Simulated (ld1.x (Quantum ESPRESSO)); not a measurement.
# La: TM pseudisation with LDA (PZ), fully relativistic reference atom.

Input for ld1.x (Quantum ESPRESSO) 7.5:

```
&input
   title='La', zed=57., rel=2, dft='PZ', iswitch=3,
   config='[Xe] 4f0 5d1 6s2 6p0', rel_dist='average',
   nld=7, rlderiv=4.20, eminld=-5.0, emaxld=5.0, deld=0.02
 /
 &inputp
   pseudotype=2, tm=.true., lloc=1,
   nlcc=.false.,
   file_pseudopw='La.UPF', file_wfcaegen='ae.wfc', file_wfcncgen='nc.wfc', file_beta='beta', file_chi='chi'
 /
4
5S  1  0   2.00   0.00  2.55  2.55  0.0
5D  3  2   1.00   0.00  3.85  3.85  0.0
4F  4  3   0.00   0.00  1.45  1.45  0.0
5P  2  1   6.00   0.00  2.85  2.85  0.0
 &test
   configts(1)='4f0 5s2 5p6 5d1 6s2 6p0'
 /
```

Command:

```bash
ld1.x < La.in > La.out
```

The program printed (shortened: banner, matrices, multipoles, cross overlaps and the repeated all-electron block are left out):

```
Program LD1 v.7.5
     --------------------------- All-electron run ----------------------------

     La
     dirac relativistic calculation

     atomic number is 57.00
     dft =PZ   lsd =0 sic =0 latt =0  beta=0.20 tr2=1.0E-14
     Exchange-correlation= PZ
                           (   1   1   0   0   0   0   0)
     mesh =1253 r(mesh) = 100.17801 a.u. xmin = -7.00 dx = 0.01250
     1 Ry =  13.60569312 eV, c = 137.03599908

     n l j   nl                  e(Ry)          e(Ha)          e(eV)
     Spin orbit split results
     1 0 0.5 1S 1( 2.00)     -2842.8859     -1421.4429    -38679.4328
     2 0 0.5 2S 1( 2.00)      -452.4597      -226.2299     -6156.0284
     2 1 0.5 2P 1( 2.00)      -426.9034      -213.4517     -5808.3160
     2 1 1.5 2P 1( 4.00)      -396.5777      -198.2889     -5395.7151
     3 0 0.5 3S 1( 2.00)       -96.7442       -48.3721     -1316.2721
     3 1 0.5 3P 1( 2.00)       -85.9493       -42.9747     -1169.4003
     3 1 1.5 3P 1( 4.00)       -80.0421       -40.0211     -1089.0284
     4 0 0.5 4S 1( 2.00)       -19.5112        -9.7556      -265.4638
     4 1 0.5 4P 1( 2.00)       -15.5396        -7.7698      -211.4273
     4 1 1.5 4P 1( 4.00)       -14.2733        -7.1367      -194.1987
     3 2 1.5 3D 1( 4.00)       -61.0651       -30.5325      -830.8325
     3 2 2.5 3D 1( 6.00)       -59.7998       -29.8999      -813.6183
     5 0 0.5 5S 1( 2.00)        -2.8678        -1.4339       -39.0181
     5 1 0.5 5P 1( 2.00)        -1.7823        -0.8911       -24.2488
     5 1 1.5 5P 1( 4.00)        -1.5939        -0.7970       -21.6868
     4 2 1.5 4D 1( 4.00)        -7.7522        -3.8761      -105.4739
     4 2 2.5 4D 1( 6.00)        -7.5326        -3.7663      -102.4856
     4 3 2.5 4F 1( 0.00)        -0.3483        -0.1741        -4.7382
     4 3 3.5 4F 1( 0.00)        -0.3278        -0.1639        -4.4604
     5 2 1.5 5D 1( 0.40)        -0.2441        -0.1220        -3.3208
     5 2 2.5 5D 1( 0.60)        -0.2302        -0.1151        -3.1316
     6 0 0.5 6S 1( 2.00)        -0.2806        -0.1403        -3.8171
     6 1 0.5 6P 1( 0.00)        -0.1135        -0.0568        -1.5448
     6 1 1.5 6P 1( 0.00)        -0.0999        -0.0500        -1.3597
     Averaged results
     1 0     1S 1( 2.00)     -2842.8859     -1421.4429    -38679.4328
     2 0     2S 1( 2.00)      -452.4597      -226.2299     -6156.0284
     2 1     2P 1( 6.00)      -406.6863      -203.3431     -5533.2488
     3 0     3S 1( 2.00)       -96.7442       -48.3721     -1316.2721
     3 1     3P 1( 6.00)       -82.0112       -41.0056     -1115.8191
     4 0     4S 1( 2.00)       -19.5112        -9.7556      -265.4638
     4 1     4P 1( 6.00)       -14.6954        -7.3477      -199.9416
     3 2     3D 1(10.00)       -60.3059       -30.1530      -820.5040
     5 0     5S 1( 2.00)        -2.8678        -1.4339       -39.0181
     5 1     5P 1( 6.00)        -1.6567        -0.8284       -22.5408
     4 2     4D 1(10.00)        -7.6204        -3.8102      -103.6809
     4 3     4F 1( 0.00)        -0.3366        -0.1683        -4.5795
     5 2     5D 1( 1.00)        -0.2357        -0.1179        -3.2073
     6 0     6S 1( 2.00)        -0.2806        -0.1403        -3.8171
     6 1     6P 1( 0.00)        -0.1045        -0.0522        -1.4214

     final scf error:  8.6E-15 reached in  30 iterations

     Etot =  -16982.178230 Ry,   -8491.089115 Ha, -231054.305557 eV

     Ekin =   18170.523500 Ry,    9085.261750 Ha,  247222.566620 eV
     Encl =  -41329.754000 Ry,  -20664.877000 Ha, -562319.949778 eV
     Eh   =    6571.838549 Ry,    3285.919275 Ha,   89414.418554 eV
     Exc  =    -394.786278 Ry,    -197.393139 Ha,   -5371.340952 eV

     normalization and overlap integrals

     s(1S/1S) =  1.000000  <r> =   0.0251  <r2> =    0.0009  r(max) =   0.0161
     s(2S/2S) =  1.000000  <r> =   0.1071  <r2> =    0.0136  r(max) =   0.0914
     s(2P/2P) =  1.000000  <r> =   0.0899  <r2> =    0.0100  r(max) =   0.0694
     s(2P/2P) =  1.000000  <r> =   0.0960  <r2> =    0.0112  r(max) =   0.0748
     s(3S/3S) =  1.000000  <r> =   0.2852  <r2> =    0.0931  r(max) =   0.2610
     s(3P/3P) =  1.000000  <r> =   0.2749  <r2> =    0.0879  r(max) =   0.2483
     s(3P/3P) =  1.000000  <r> =   0.2870  <r2> =    0.0955  r(max) =   0.2578
     s(4S/4S) =  1.000000  <r> =   0.6545  <r2> =    0.4837  r(max) =   0.6108
     s(4P/4P) =  1.000000  <r> =   0.6748  <r2> =    0.5182  r(max) =   0.6184
     s(4P/4P) =  1.000000  <r> =   0.7022  <r2> =    0.5608  r(max) =   0.6421
     s(3D/3D) =  1.000000  <r> =   0.2579  <r2> =    0.0786  r(max) =   0.2085
     s(3D/3D) =  1.000000  <r> =   0.2617  <r2> =    0.0807  r(max) =   0.2111
     s(5S/5S) =  1.000000  <r> =   1.5546  <r2> =    2.7168  r(max) =   1.4112
     s(5P/5P) =  1.000000  <r> =   1.7482  <r2> =    3.4654  r(max) =   1.5403
     s(5P/5P) =  1.000000  <r> =   1.8312  <r2> =    3.8048  r(max) =   1.5991
     s(4D/4D) =  1.000000  <r> =   0.7626  <r2> =    0.6749  r(max) =   0.6666
     s(4D/4D) =  1.000000  <r> =   0.7723  <r2> =    0.6921  r(max) =   0.6750
     s(4F/4F) =  1.000000  <r> =   1.1695  <r2> =    1.8347  r(max) =   0.7460
     s(4F/4F) =  1.000000  <r> =   1.1829  <r2> =    1.8828  r(max) =   0.7460
     s(5D/5D) =  1.000000  <r> =   2.9592  <r2> =   10.5306  r(max) =   2.2132
     s(5D/5D) =  1.000000  <r> =   3.0261  <r2> =   11.0261  r(max) =   2.2411
     s(6S/6S) =  1.000000  <r> =   4.3746  <r2> =   21.6521  r(max) =   3.7414
     s(6P/6P) =  1.000000  <r> =   5.6971  <r2> =   37.0688  r(max) =   4.8040
     s(6P/6P) =  1.000000  <r> =   5.9764  <r2> =   40.7847  r(max) =   5.0503

     ------------------------ End of All-electron run ------------------------

     --------------------- Generating NC pseudopotential ---------------------

      Generating local pot.: lloc=1, j= 0.50, matching radius rcloc =   2.8500

      Generating local pot.: lloc=1, j= 1.50, matching radius rcloc =   2.8500

     Fully relativistic calculation: |psi|^2

     Wfc 5S LC norm =  0.99979724 SC norm =  0.00020275 missing  0.00000000

     Wfc 5D LC norm =  0.99994062 SC norm =  0.00005936 missing  0.00000002

     Wfc 5D LC norm =  0.99994315 SC norm =  0.00005569 missing  0.00000116

     Wfc 4F LC norm =  0.99969157 SC norm =  0.00030843 missing  0.00000000

     Wfc 4F LC norm =  0.99969618 SC norm =  0.00030377 missing  0.00000005

      Wfc   5S  rcut= 2.539  Using Troullier-Martins method

      Wfc   5D  rcut= 3.884  Using Troullier-Martins method

      Wfc   5D  rcut= 3.884  Using Troullier-Martins method

      Wfc   4F  rcut= 1.465  Using Troullier-Martins method

      Wfc   4F  rcut= 1.465  Using Troullier-Martins method

     ------------------- End of pseudopotential generation -------------------

     Computing logarithmic derivative in   4.21318

       Warning: n=1, l=0 expected 0 nodes, found 1
       Setting wfc to zero for this iteration
       (This warning will only be printed once per wavefunction)

       Warning: n=3, l=1 expected 1 nodes, found 0
       Setting wfc to zero for this iteration
       (This warning will only be printed once per wavefunction)

     Computing logarithmic derivative in   4.21318
     Computing the partial wave expansion
     R is outside the sphere for l=    0 j= 0.50
       no projector for channel:   1
       no projector for channel:   1
     R is outside the sphere for l=    2 j= 1.50
     R is outside the sphere for l=    2 j= 2.50
     R is outside the sphere for l=    3 j= 2.50
     R is outside the sphere for l=    3 j= 3.50

     ---------------------- Testing the pseudopotential ----------------------

     La
     dirac relativistic calculation

     atomic number is 57.00   valence charge is 11.00
     dft =PZ   lsd =0 sic =0 latt =0  beta=0.20 tr2=1.0E-14
     mesh =1253 r(mesh) = 100.17801 xmin = -7.00 dx = 0.01250

     n l  j  nl             e AE (Ry)       e PS (Ry)    De AE-PS (Ry)
     4 3 2.5 4F   1( 0.00)       -0.34825       -0.34821       -0.00004
     4 3 3.5 4F   1( 0.00)       -0.32784       -0.32785        0.00001
     1 0 0.5 5S   1( 2.00)       -2.86778       -2.86778       -0.00000
     2 1 0.5 5P   1( 2.00)       -1.78226       -1.65415       -0.12810  !
     2 1 1.5 5P   1( 4.00)       -1.59395       -1.65415        0.06021  !
     3 2 1.5 5D   1( 0.40)       -0.24408       -0.24408        0.00000
     3 2 2.5 5D   1( 0.60)       -0.23017       -0.23017        0.00000
     2 0 0.5 6S   1( 2.00)       -0.28055       -0.29059        0.01004  !
     3 1 0.5 6P   1( 0.00)       -0.11354       -0.11354        0.00000
     3 1 1.5 6P   1( 0.00)       -0.09994       -0.09994        0.00000

     eps = 6.8E-15  iter = 20

     Etot =  -16982.178230 Ry,   -8491.089115 Ha, -231054.305557 eV
     Etotps =   -63.953371 Ry,     -31.976686 Ha,    -870.129941 eV

     Ekin =      14.699604 Ry,       7.349802 Ha,     199.998296 eV
     Encl =    -121.082733 Ry,     -60.541366 Ha,   -1647.414503 eV
     Ehrt =      49.940006 Ry,      24.970003 Ha,     679.468395 eV
     Ecxc =      -8.035125 Ry,      -4.017563 Ha,    -109.323447 eV
     Epseu=       0.524877 Ry,       0.262439 Ha,       7.141318 eV

     ---------------------- End of pseudopotential test ----------------------
```

Generation and configuration tests took about 2.1 s on one core of a shared server CPU.
